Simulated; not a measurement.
Results of a calculation; reference values are marked as such.
Question: Ionisation ladder of thorium, from Th to Th21+. Each ion is in the ground configuration listed by NIST, and IE = E(next ion) - E(this ion). Code: a radial shooting solver on a logarithmic mesh with Libxc functionals. Model: scalar-relativistic Kohn-Sham, PBE, spin-polarised, spherical densities, finite nucleus; open shells are filled with parallel spins first (spin-orbit coupling, left out, can overturn this in heavy ions); Fermi nuclear charge, rms radius 5.7848 fm.

species       configuration  IE, Delta-SCF (eV)  <r> HOMO (bohr)
Th             [Rn] 6d2 7s2                   ?             3.11
Th+            [Rn] 6d1 7s2                   ?             2.84
Th2+           [Rn] 5f1 6d1              17.841             1.66
Th3+               [Rn] 5f1                   ?             1.57
Th4+                   [Rn]                   ?             1.81
Th5+               [Hg] 6p5              72.502             1.77
Th6+               [Hg] 6p4              84.435             1.73
Th7+               [Hg] 6p3              100.15             1.69
Th8+               [Hg] 6p2              113.05             1.66
Th9+               [Hg] 6p1              126.07             1.63
Th10+                  [Hg]              168.70             1.41
Th11+    [Xe] 4f14 5d10 6s1              185.52             1.38
Th12+        [Xe] 4f14 5d10              265.47            0.896
Th13+         [Xe] 4f14 5d9              289.53            0.884
Th14+         [Xe] 4f14 5d8              313.97            0.873
Th15+         [Xe] 4f14 5d7              338.75            0.862
Th16+         [Xe] 4f14 5d6              363.80            0.852
Th17+         [Xe] 4f14 5d5              396.58            0.841
Th18+         [Xe] 4f14 5d4              423.07            0.831
Th19+         [Xe] 4f14 5d3              449.88            0.822
Th20+         [Xe] 4f14 5d2              476.96            0.813
Th21+         [Xe] 4f14 5d1              504.27            0.804

Estimate the withheld Delta-SCF values.

Answer: Th: 6.530 eV (NIST 6.307); Th+: 11.679 eV (NIST 12.1); Th3+: 29.431 eV (NIST 28.65); Th4+: 60.790 eV (NIST 58).

Time and hardware: 23 timed runs behind this took 0.27 to 0.35 s of wall time each (median 0.3 s), on one thread (processor not recorded).
